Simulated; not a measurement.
Other settings, tried on (EtBe-mu-NH2)2 (C4H14Be2N2).

```yaml
crystal:
  periodic: [false, false, false]
  atoms:
    - {symbol: Be, position_ang: [-1.399139, 0.620932, -0.123788]}
    - {symbol: Be, position_ang: [0.102646, -0.894482, -0.902193]}
    - {symbol: C, position_ang: [-1.933524, 1.682247, 1.112615]}
    - {symbol: C, position_ang: [-0.998661, 1.638131, 2.343623]}
    - {symbol: C, position_ang: [1.519955, -1.849299, -0.791813]}
    - {symbol: C, position_ang: [2.852707, -1.164731, -1.140280]}
    - {symbol: N, position_ang: [-1.500216, -1.086637, -0.314992]}
    - {symbol: N, position_ang: [-0.182932, 0.744394, -1.332036]}
    - {symbol: H, position_ang: [-1.995297, 2.733262, 0.745751]}
    - {symbol: H, position_ang: [-2.969033, 1.429006, 1.439779]}
    - {symbol: H, position_ang: [-0.935346, 0.617768, 2.782572]}
    - {symbol: H, position_ang: [0.043350, 1.931065, 2.086458]}
    - {symbol: H, position_ang: [-1.317269, 2.313465, 3.169293]}
    - {symbol: H, position_ang: [-2.159490, -1.357706, -1.062105]}
    - {symbol: H, position_ang: [-1.719846, -1.703711, 0.476380]}
    - {symbol: H, position_ang: [1.382615, -2.747196, -1.444822]}
    - {symbol: H, position_ang: [1.582381, -2.294003, 0.231219]}
    - {symbol: H, position_ang: [3.062581, -0.306310, -0.465319]}
    - {symbol: H, position_ang: [2.847980, -0.753190, -2.173197]}
    - {symbol: H, position_ang: [3.735953, -1.838686, -1.073228]}
    - {symbol: H, position_ang: [0.561490, 1.450839, -1.283333]}
    - {symbol: H, position_ang: [-0.580906, 0.834862, -2.280576]}
basis:
  gaussian: {orbitals: def2-mTZVP, final_grid: {core_spheres: 5, valence_spheres: 4, degree: 11}}
hamiltonian: {xc: {name: r2SCANh}, dispersion: d3bjatm}
scf: {omitted_lower_state_checks: [starts]}
output: {forces: true}
```

```sh
$ dft run in.yaml --threads 4 --pin off --events-out ev --progress --plain --max-ram 4787MiB
```

It prints (some lines left out):

```
Functional definition: r2SCANh
1814 factors; integrals over basis functions are off by at most 1.1e-3 eV
mean field evaluation 1: about -8131.4684 eV, gradient 1.1e2 eV
mean field evaluation 2: about -8104.2468 eV, gradient 1.5e2 eV
mean field evaluation 4: about -8159.0450 eV, gradient 5.8e0 eV
mean field evaluation 8: about -8159.3290 eV, gradient 1.0e0 eV
mean field evaluation 16: about -8159.3317 eV, gradient 1.0e-3 eV
mean field -8159.33173756 eV, -299.8499107617 hartree, gradient 3.9e-5 eV, S^2 0.000000; 0 other end points of the search recorded, 0 dependent functions left out
reference -8159.33175203 eV, -299.8499112932 hartree; 30, 30 occupied and 148, 148 virtual orbitals, 1814 factors
Total energy: -8159.49258018 eV, -299.8558216191 hartree
Atom 0 at    -1.399139     0.620932    -0.123788 Å, force     0.083088    -0.150226    -0.074248 eV/Å
Atom 1 at     0.102646    -0.894482    -0.902193 Å, force    -0.281553     0.307680     0.050298 eV/Å
Atom 2 at    -1.933524     1.682247     1.112615 Å, force    -0.402956     0.478106     0.075549 eV/Å
Atom 3 at    -0.998661     1.638131     2.343623 Å, force     0.244874    -0.045616     0.397428 eV/Å
Atom 4 at     1.519955    -1.849299    -0.791813 Å, force     0.105709    -0.567462     0.222707 eV/Å
Atom 5 at     2.852707    -1.164731    -1.140280 Å, force     0.463930     0.170443    -0.091620 eV/Å
Atom 6 at    -1.500216    -1.086637    -0.314992 Å, force    -0.377241    -0.398770    -0.074971 eV/Å
Atom 7 at    -0.182932     0.744394    -1.332036 Å, force     0.368299     0.015046    -0.565054 eV/Å
Atom 8 at    -1.995297     2.733262     0.745751 Å, force     0.121992    -0.486985     0.239906 eV/Å
Atom 9 at    -2.969033     1.429006     1.439779 Å, force     0.514577     0.028502    -0.115650 eV/Å
Atom 10 at    -0.935346     0.617768     2.782572 Å, force    -0.116180     0.487274    -0.284916 eV/Å
Atom 11 at     0.043350     1.931065     2.086458 Å, force    -0.562134    -0.089586     0.082167 eV/Å
Atom 12 at    -1.317269     2.313465     3.169293 Å, force     0.155743    -0.337420    -0.441665 eV/Å
Atom 13 at    -2.159490    -1.357706    -1.062105 Å, force     0.487900     0.122642     0.442110 eV/Å
Atom 14 at    -1.719846    -1.703711     0.476380 Å, force     0.181989     0.439416    -0.435790 eV/Å
Atom 15 at     1.382615    -2.747196    -1.444822 Å, force     0.102751     0.461812     0.248978 eV/Å
Atom 16 at     1.582381    -2.294003     0.231219 Å, force    -0.040338     0.258155    -0.492600 eV/Å
Atom 17 at     3.062581    -0.306310    -0.465319 Å, force    -0.143042    -0.457988    -0.310723 eV/Å
Atom 18 at     2.847980    -0.753190    -2.173197 Å, force    -0.007377    -0.202617     0.527946 eV/Å
Atom 19 at     3.735953    -1.838686    -1.073228 Å, force    -0.504532     0.312235    -0.094679 eV/Å
Atom 20 at     0.561490     1.450839    -1.283333 Å, force    -0.472196    -0.373703    -0.043554 eV/Å
Atom 21 at    -0.580906     0.834862    -2.280576 Å, force     0.076698     0.029062     0.738380 eV/Å
Dipole moment:    -0.385416    -0.070371    -0.495735 e Å
Checks for a lower state left out: starts
```

Run time 4.4 s (4 threads of Arm Neoverse V1 on a shared host).
